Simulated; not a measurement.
Isolated molecules relaxed with PBE0-D4/def2-TZVP; ΔE leaves out vibrations. CCSD(T)/CBS adds triple-zeta CCSD(T) − MP2 to the extrapolated MP2 energy (def2 sets, frozen cores). This one scheme is used for every species. One conformer a species, not always the lowest. Close contacts that the SMILES don't draw, and that count in the energies: H···Al 1.86 Å in `N[SiH2]B[CH2][AlH2]`.

`N[SiH2]B(F)F` + `OB[CH2][AlH2]` → `N[SiH2]B[CH2][AlH2]` + `OB(F)F`  (redistribution)

```json
{"level": "MP2/def2-TZVPP", "ΔE (kcal/mol)": "-9.2"}
{"level": "MP2/def2-QZVPP", "ΔE (kcal/mol)": "-9.3"}
```

**Question.** What does CCSD(T)/CBS give? (Best estimate.)

**Answer.** The calculation gave: -9.0 kcal/mol. The listed levels differ from it by -0.2, -0.3 kcal/mol.

Largest T1 diagnostic among the species: 0.013.

In def2-TZVPP, CCSD(T) changes the Hartree–Fock value by −9.1 kcal/mol (the triples alone add −1.5 kcal/mol) and MP2 changes it by −9.4 kcal/mol. The D4 term adds −2.6 kcal/mol with B3LYP and −1.4 kcal/mol with PBE0; it sums over pairs of atoms, weighted by their polarisabilities, and B3LYP, whose exchange is more repulsive, gets the larger term.

B3LYP here is the variant with VWN-RPA as its local correlation; programs differ in this.

CCSD(T)/CBS has its own doubt, a few kJ/mol and more with outer-core shells, so smaller differences from it don't rank the levels.

Wall-clock times of runs on species here (5 to 14 atoms): PBE0-D4/def2-TZVPP single point (4 runs), 0.75 to 4.6 s each; PBE0-D4/def2-TZVP relaxation (4 runs), 7 to 91 s each; PBE0-D4/def2-TZVP vibrational analysis (3 runs), 20 s to 2.6 min each; CCSD(T)/def2-TZVPP single point (4 runs), 7 s to 14 min each. They ran on 2 to 4 threads of various AMD EPYC, Arm Neoverse and Intel Xeon processors. The hosts were shared, and the program was a development build.
